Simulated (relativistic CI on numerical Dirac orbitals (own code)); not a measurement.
**Electric-dipole lines of At XXV**

Calculated at this level of theory: Dirac-Coulomb-Breit CI, separate exchange-only KLI orbitals for each configuration, model QED, unscaled Slater integrals (own radial code, finite nucleus).

Configuration list (outside the closed core [Kr]): 4d¹⁰4f¹⁴5s, 4d¹⁰4f¹⁴5p, 4d¹⁰4f¹³5s², 4d¹⁰4f¹⁴5d, 4d¹⁰4f¹³5s5p, 4d¹⁰4f¹⁴5f, 4d¹⁰4f¹⁴5g, 4d¹⁰4f¹³5s5d, 4d¹⁰4f¹⁴6s, 4d¹⁰4f¹⁴6p, 4d¹⁰4f¹³5s5f, 4d⁹4f¹⁴5s², 4d¹⁰4f¹³5s6s, 4d¹⁰4f¹⁴6d, 4d¹⁰4f¹³5s6p, 4d¹⁰4f¹⁴6f, 4d⁹4f¹⁴5s5p, 4d¹⁰4f¹³5s5g, 4d¹⁰4f¹⁴7s, 4d¹⁰4f¹³5s6d. Double excitations out of closed p, d and f shells are left out; levels of such configurations are missing from the list, as are those of other unlisted configurations, and high levels can miss mixing partners.

| λ vac (Å) | Lower | Upper | A (s⁻¹) | gf | Branching (%) |
| --- | --- | --- | --- | --- | --- |
| 26.640 | 4d¹⁰4f¹⁴5s ²S1/2 [1] | 4d¹⁰4f¹³5s5g ²P°3/2 [262] | 8.27e+12 | 3.52e+00 | 86.8 |
| 26.661 | 4d¹⁰4f¹⁴5s ²S1/2 [1] | 4d¹⁰4f¹³5s5g ²P°3/2 [258] | 1.46e+13 | 6.24e+00 | 95.6 |
| 26.667 | 4d¹⁰4f¹⁴5s ²S1/2 [1] | 4d¹⁰4f¹³5s5g ²P°1/2 [257] | 1.45e+13 | 3.10e+00 | 95.9 |
| 40.676 | 4d¹⁰4f¹³5s² ²F°7/2 [3] | 4d⁹4f¹⁴5s² ²D5/2 [129] | 2.63e+12 | 3.91e+00 | 94.7 |
| 40.759 | 4d¹⁰4f¹³5s5p ²G7/2 [7] | 4d⁹4f¹⁴5s5p ²F°5/2 [165] | 2.30e+12 | 3.43e+00 | 84.9 |
| 40.790 | 4d¹⁰4f¹³5s5p ⁴G9/2 [8] | 4d⁹4f¹⁴5s5p ⁴F°7/2 [166] | 2.38e+12 | 4.75e+00 | 88.5 |
| 40.797 | 4d¹⁰4f¹³5s5p ⁴D7/2 [6] | 4d⁹4f¹⁴5s5p ⁴P°5/2 [156] | 2.65e+12 | 3.97e+00 | 94.8 |
| 93.932 | 4d¹⁰4f¹³5s5p ⁴D7/2 [6] | 4d¹⁰4f¹³5s5d ²H°9/2 [33] | 2.34e+11 | 3.10e+00 | 48.0 |
| 96.346 | 4d¹⁰4f¹³5s5p ²G7/2 [12] | 4d¹⁰4f¹³5s5d ²H°9/2 [45] | 3.62e+11 | 5.03e+00 | 84.9 |
| 96.361 | 4d¹⁰4f¹³5s5p ⁴G9/2 [8] | 4d¹⁰4f¹³5s5d ⁴H°11/2 [36] | 4.12e+11 | 6.87e+00 | 91.0 |
| 97.695 | 4d¹⁰4f¹⁴5p ²P°1/2 [2] | 4d¹⁰4f¹⁴5d ²D3/2 [30] | 3.98e+11 | 2.28e+00 | 90.6 |
| 112.71 | 4d¹⁰4f¹³5s5d ⁴H°11/2 [36] | 4d¹⁰4f¹³5s5f ⁴I13/2 [79] | 3.97e+11 | 1.06e+01 | 91.9 |
| 117.92 | 4d¹⁰4f¹³5s5d ⁴H°13/2 [43] | 4d¹⁰4f¹³5s5f ⁴I15/2 [83] | 3.91e+11 | 1.30e+01 | 100.0 |
| 121.98 | 4d¹⁰4f¹³5s² ²F°7/2 [3] | 4d¹⁰4f¹³5s5p ²F7/2 [26] | 3.11e+11 | 5.55e+00 | 99.0 |
| 122.00 | 4d¹⁰4f¹³5s² ²F°5/2 [4] | 4d¹⁰4f¹³5s5p ²F5/2 [29] | 3.14e+11 | 4.20e+00 | 99.1 |
| 124.24 | 4d¹⁰4f¹³5s² ²F°5/2 [4] | 4d¹⁰4f¹³5s5p ²G7/2 [28] | 2.85e+11 | 5.27e+00 | 98.4 |
| 124.43 | 4d¹⁰4f¹³5s² ²F°7/2 [3] | 4d¹⁰4f¹³5s5p ²G9/2 [25] | 2.83e+11 | 6.56e+00 | 100.0 |
| 125.21 | 4d¹⁰4f¹³5s² ²F°7/2 [3] | 4d¹⁰4f¹³5s5p ²D5/2 [24] | 2.55e+11 | 3.60e+00 | 99.3 |
| 127.86 | 4d¹⁰4f¹³5s5p ⁴G11/2 [14] | 4d¹⁰4f¹³5s5d ⁴H°13/2 [43] | 2.49e+11 | 8.53e+00 | 100.0 |
| 133.59 | 4d¹⁰4f¹⁴5p ²P°3/2 [5] | 4d¹⁰4f¹⁴5d ²D5/2 [31] | 2.20e+11 | 3.54e+00 | 98.9 |

Terms are leading LS components. Brackets give the number of a level in order of energy, since labels repeat. The list gives strong lines, with weight on those to low levels, without lines whose two gauges differ by over a factor of 2.5. Levels whose partners in the same complex of configurations lie outside the list can be far off, and so can their lines. Rates are taken at the computed energies, electric ones in the length gauge.

At this charge transitions that keep the count of f electrons are usually good to a few per cent. Levels that differ in their count of f electrons can be misplaced by several ten thousand cm⁻¹, since the correlation energy of f electrons is missing or only estimated; rates across such gaps can be off by orders of magnitude.

LS names give the leading component of a level, which can be under half, so a name can repeat, a term be missing and a line seem to break the LS rules.

The calculation behind this took 2.7 s (wall time) on one thread of Intel Xeon Platinum 8375C (Ice Lake). The host was shared with other jobs.
